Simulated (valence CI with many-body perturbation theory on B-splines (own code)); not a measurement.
**Sensitivity of CI+MBPT for Db XXXIV**

Computed by configuration interaction combined with many-body perturbation theory (CI+MBPT): four valence electrons over a frozen Dirac-Fock core [Xe] 4f14, radial functions for each j: 6 s, 6 p, 5 d, 5 f, 1 g, with the one-electron correlation potential Σ1 (screened to all orders), the two-electron term Σ2, the three-electron term Σ3, Breit, model QED; selected single and double excitations, second order for the rest, scaled by the run's own slope (own B-spline code, finite nucleus).

No measured spectrum was set against this ion. As an estimate, large intervals hold to a few tenths of a per cent, small ones and those within an open d or f shell to about a per cent. Only levels of the ground parity were solved; by the run's estimate the other parity begins above the list, which can be wrong where configurations are misplaced.

The reference run has the lowest level (5d3/2^4) J=0 and an ionisation energy of 1089.80 eV. Its largest variational space holds 8433 state functions.

Levels are named by their leading jj configuration (3d3/2^4 stands for four electrons in 3d with j = 3/2), which in mixed levels can hold well under half, so a name can repeat and another be missing. Letters in brackets count levels of one name in rising energy.

| Level | Reference (cm⁻¹) | Shift (cm⁻¹) |
| --- | --- | --- |
| (5d3/2^3 5d5/2) J=1 | 190554 | +3008 |
| (5d3/2^3 5d5/2) J=4 | 221233 | +3360 |
| (5d3/2^3 5d5/2) J=2 | 226635 | +3211 |
| (5d3/2^3 5d5/2) J=3 | 233793 | +3219 |
| (5d3/2^2 5d5/2^2) J=2 [a] | 402067 | +5962 |
| (5d3/2^2 5d5/2^2) J=0 [a] | 402546 | +5927 |
| (5d3/2^2 5d5/2^2) J=4 [a] | 411355 | +6305 |
| (5d3/2^2 5d5/2^2) J=3 [a] | 413560 | +6161 |
| (5d3/2^2 5d5/2^2) J=5 | 424949 | +6464 |
| (5d3/2^2 5d5/2^2) J=1 | 434061 | +6087 |
| (5d3/2^2 5d5/2^2) J=6 | 434184 | +6706 |
| (5d3/2^2 5d5/2^2) J=3 [b] | 441298 | +6208 |

The ionisation energy moves by +0.88 eV.

Which of these changes was made?
A. scale of Σ1 1 → 0
B. screening of Σ1 on → off
C. Breit term on → off

C. Breit term on → off.

Time and hardware: 4 timed runs behind this took 48 to 52 s of wall time each, on one thread of Arm Neoverse V2. The hosts were shared with other jobs, which can slow a run.
